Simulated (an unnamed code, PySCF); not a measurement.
Gas-phase reaction R1 → P1, each structure at its B3LYP-D3(BJ)/def2-TZVP stationary point, reached from a drawn start; harmonic modes at that level show minima.
R1, GeH8O2Si (SMILES O.[SiH3][O][GeH3]) (charge 0, multiplicity 1):
```tsv
atom	x (Å)	y (Å)	z (Å)
Si	1.7757	-0.5757	-0.4114
O	0.2769	0.0095	-0.0715
Ge	-1.3211	-0.1987	-0.8860
H	2.2056	-0.1564	-1.7679
H	2.7067	-0.0268	0.5980
H	1.7941	-2.0577	-0.3532
H	-1.0301	-0.7904	-2.2783
H	-2.1484	-1.1560	-0.0243
H	-1.9325	1.2015	-0.9837
O	-1.0461	1.0306	2.2344
H	-0.3504	0.7381	1.6257
H	-0.9305	1.9820	2.3182
```
P1, GeH8O2Si (SMILES O[SiH3].[OH][GeH3]) (charge 0, multiplicity 1):
```xyz
12

O     -0.065    -0.352    -1.541
Ge    -1.831    -0.018    -1.304
H      0.219    -0.320    -2.460
H     -2.009    -0.138     0.209
H     -2.146     1.392    -1.829
H     -2.627    -1.081    -2.080
Si     1.504    -0.007     1.865
O      1.315     0.892     0.505
H      2.485    -1.108     1.688
H      0.223    -0.621     2.307
H      1.988     0.908     2.921
H      0.944     0.451    -0.282
```

P less R. No zero-point or thermal terms; no spin–orbit coupling. One arrangement of each flexible species, with no search for the lowest. No counterpoise correction.

Cores are frozen in the correlated methods. In cc and def2 sets filled d and f shells under p-block atoms count as core.

Run with the unnamed code (Gaussian basis) for Hartree–Fock, density functionals and correlated methods; PySCF for the D3/D4 terms. All values are computed, each at the level named.

Total energies in hartree:

```
structure  PBE/def2-TZVPPD  B3LYP-D3(BJ)/def2-TZVPPD  CCSD(T)/def2-TZVPPD
---------  ---------------  ------------------------  -------------------
R1            -2521.240680              -2521.981856         -2519.661700
P1            -2521.240062              -2521.979206         -2519.658065
```

**Question.** Work out the reaction energy at each level in kcal/mol (1 hartree = 627.50947 kcal/mol), and say how far PBE/def2-TZVPPD lies from CCSD(T)/def2-TZVPPD.

**Answer.** 
- PBE/def2-TZVPPD: (-2521.240062) − (-2521.240680) = 0.000618 hartree = 0.39 kcal/mol
- B3LYP-D3(BJ)/def2-TZVPPD: (-2521.979206) − (-2521.981856) = 0.002650 hartree = 1.66 kcal/mol
- CCSD(T)/def2-TZVPPD: (-2519.658065) − (-2519.661700) = 0.003635 hartree = 2.28 kcal/mol
PBE/def2-TZVPPD less CCSD(T)/def2-TZVPPD: -1.89 kcal/mol. CCSD(T)/def2-TZVPPD is the level counted from, the highest shown, and no exact or measured value.

The unnamed code is a program for electronic structure.
